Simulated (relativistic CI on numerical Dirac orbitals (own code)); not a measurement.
**Line list: Electric-dipole lines, Pa⁴⁵⁺**

These numbers are calculated, not measured: Dirac-Coulomb-Breit CI, KLI orbitals optimised for each configuration, model QED (radiative potential, 1s self-energy scaled to tabulated hydrogen-like ionisation energies), unscaled Slater integrals (own radial code, finite nucleus).

Configurations in the expansion (outside the closed core [Ar] 3d10): 4s²4p⁶4d¹⁰, 4s²4p⁶4d⁹4f, 4s²4p⁵4d¹⁰4f, 4s4p⁶4d¹⁰4f, 4s²4p⁶4d⁹5s, 4s²4p⁶4d⁹5p, 4s²4p⁶4d⁹5d, 4s²4p⁵4d¹⁰5s, 4s²4p⁶4d⁹5f, 4s²4p⁵4d¹⁰5p, 4s²4p⁶4d⁹5g, 4s²4p⁶4d⁹6s, 4s²4p⁵4d¹⁰5d, 4s4p⁶4d¹⁰5s, 4s²4p⁶4d⁹6p, 4s²4p⁵4d¹⁰5f, 4s²4p⁶4d⁹6d, 4p⁶4d¹⁰4f², 4p⁶4d⁹4f³, 4p⁵4d¹⁰4f³, 4p⁶4d⁹4f²5s, 4p⁶4d⁹4f²5p, 4p⁶4d⁹4f²5d. Double excitations out of closed p, d and f shells are left out; levels of such configurations are missing from the list, as are those of other unlisted configurations, and high levels can miss mixing partners. These lack a partner that the ground configuration has and come out too high: 4s²4p⁵4d¹⁰5s, 4s²4p⁶4d⁹5f, 4s²4p⁵4d¹⁰5p, 4s²4p⁶4d⁹5g, 4s²4p⁶4d⁹6s.

| λ vac (Å) | Lower | Upper | A (s⁻¹) | E lower (10³ cm⁻¹) | E upper (10³ cm⁻¹) |
| --- | --- | --- | --- | --- | --- |
| 10.149 | 4s²4p⁶4d¹⁰ ¹S0 [1] | 4s²4p⁶4d⁹5f ¹P°1 [93] | 3.61e+13 | 0.0 | 9853.7 |
| 10.538 | 4s²4p⁶4d¹⁰ ¹S0 [1] | 4s²4p⁶4d⁹5f ¹P°1 [84] | 4.96e+13 | 0.0 | 9489.2 |
| 12.338 | 4s²4p⁶4d⁹4f ³P°1 [3] | 4s²4p⁶4d⁹5g ³D2 [101] | 1.73e+13 | 2241.5 | 10346.4 |
| 12.362 | 4s²4p⁶4d⁹4f ³F°2 [15] | 4s²4p⁶4d⁹5g ³G3 [121] | 1.96e+13 | 2707.0 | 10796.4 |
| 12.366 | 4s²4p⁶4d⁹4f ³H°4 [14] | 4s²4p⁶4d⁹5g ³I5 [118] | 3.37e+13 | 2684.7 | 10771.1 |
| 12.371 | 4s²4p⁶4d⁹4f ³P°1 [3] | 4s²4p⁶4d⁹5g ³D1 [100] | 1.76e+13 | 2241.5 | 10324.8 |
| 12.380 | 4s²4p⁶4d⁹4f ³D°2 [5] | 4s²4p⁶4d⁹5g ³F3 [104] | 1.27e+13 | 2292.2 | 10369.8 |
| 12.386 | 4s²4p⁶4d⁹4f ³H°5 [4] | 4s²4p⁶4d⁹5g ³I6 [102] | 3.35e+13 | 2284.4 | 10358.0 |
| 12.403 | 4s²4p⁶4d⁹4f ³F°3 [6] | 4s²4p⁶4d⁹5g ³G4 [106] | 2.19e+13 | 2323.1 | 10385.9 |
| 12.407 | 4s²4p⁶4d⁹4f ³G°4 [7] | 4s²4p⁶4d⁹5g ³H5 [107] | 2.79e+13 | 2330.4 | 10390.5 |
| 12.416 | 4s²4p⁶4d⁹4f ³D°2 [5] | 4s²4p⁶4d⁹5g ³D2 [101] | 1.43e+13 | 2292.2 | 10346.4 |
| 12.428 | 4s²4p⁶4d⁹4f ³G°3 [16] | 4s²4p⁶4d⁹5g ³H4 [122] | 1.70e+13 | 2764.5 | 10810.5 |
| 12.512 | 4s²4p⁶4d⁹4f ¹D°2 [9] | 4s²4p⁶4d⁹5g ¹F3 [105] | 1.82e+13 | 2391.2 | 10383.6 |
| 12.518 | 4s²4p⁶4d⁹4f ³D°2 [17] | 4s²4p⁶4d⁹5g ³D3 [119] | 2.27e+13 | 2785.4 | 10773.6 |
| 12.529 | 4s²4p⁶4d⁹4f ³H°6 [8] | 4s²4p⁶4d⁹5g ³I7 [103] | 3.44e+13 | 2379.7 | 10361.4 |
| 12.543 | 4s²4p⁶4d⁹4f ³H°5 [18] | 4s²4p⁶4d⁹5g ³I6 [120] | 3.42e+13 | 2817.8 | 10790.5 |
| 12.554 | 4s²4p⁶4d⁹4f ³F°3 [19] | 4s²4p⁶4d⁹5g ¹G4 [123] | 1.50e+13 | 2850.5 | 10816.2 |
| 12.557 | 4s²4p⁶4d⁹4f ³F°4 [10] | 4s²4p⁶4d⁹5g ³G5 [108] | 2.88e+13 | 2435.2 | 10398.9 |
| 12.563 | 4s²4p⁶4d⁹4f ³F°3 [19] | 4s²4p⁶4d⁹5g ³H4 [122] | 1.55e+13 | 2850.5 | 10810.5 |
| 12.564 | 4s²4p⁶4d⁹4f ³G°4 [20] | 4s²4p⁶4d⁹5g ³H5 [124] | 3.15e+13 | 2860.8 | 10819.8 |
| 12.578 | 4s²4p⁶4d⁹4f ³G°5 [11] | 4s²4p⁶4d⁹5g ³H6 [109] | 3.06e+13 | 2454.7 | 10405.3 |
| 12.584 | 4s²4p⁶4d⁹4f ³D°3 [12] | 4s²4p⁶4d⁹5g ¹G4 [110] | 2.60e+13 | 2463.2 | 10409.8 |
| 12.640 | 4s²4p⁶4d⁹4f ³D°1 [13] | 4s²4p⁶4d⁹5g ¹D2 [111] | 2.05e+13 | 2522.6 | 10433.8 |
| 23.905 | 4s²4p⁶4d⁹4f ³H°5 [18] | 4s²4p⁵4d¹⁰4f ³G4 [41] | 5.70e+12 | 2817.8 | 7001.0 |
| 23.932 | 4s²4p⁶4d⁹4f ³H°4 [14] | 4s²4p⁵4d¹⁰4f ³G3 [36] | 5.91e+12 | 2684.7 | 6863.2 |
| 32.257 | 4s²4p⁶4d¹⁰ ¹S0 [1] | 4s²4p⁶4d⁹4f ¹P°1 [21] | 9.07e+12 | 0.0 | 3100.1 |
| 39.913 | 4s²4p⁶4d⁹4f ³H°5 [4] | 4s²4p⁵4d¹⁰4f ³G4 [24] | 1.64e+12 | 2284.4 | 4789.9 |
| 39.960 | 4s²4p⁶4d⁹4f ³H°6 [8] | 4s²4p⁵4d¹⁰4f ³G5 [26] | 1.58e+12 | 2379.7 | 4882.3 |
| 40.003 | 4s²4p⁶4d⁹4f ³G°5 [11] | 4s²4p⁵4d¹⁰4f ³F4 [28] | 1.19e+12 | 2454.7 | 4954.5 |
| 40.104 | 4s²4p⁶4d⁹4f ³G°4 [7] | 4s²4p⁵4d¹⁰4f ³F3 [25] | 1.30e+12 | 2330.4 | 4823.8 |

Terms are leading LS components. Brackets give the number of a level in order of energy, since labels repeat. The list gives strong lines, with weight on those to low levels, without lines whose two gauges differ by over a factor of 2.5, among the lowest 400 of 2658 levels, so that lines to higher ones, which can be the strongest, are missing. Levels whose partners in the same complex of configurations lie outside the list can be far off, and so can their lines. Rates are taken at the computed energies, electric ones in the length gauge.

At this charge energies of transitions that change n are usually good to better than 1 %, and those within a shell (Δn = 0) to a few per cent.

LS names give the leading component of a level, which can be under half, so a name can repeat, a term be missing and a line seem to break the LS rules.

Run time: the calculation behind this took 3.3 s of wall time on one thread of Arm Neoverse V2. The host was shared with other jobs.
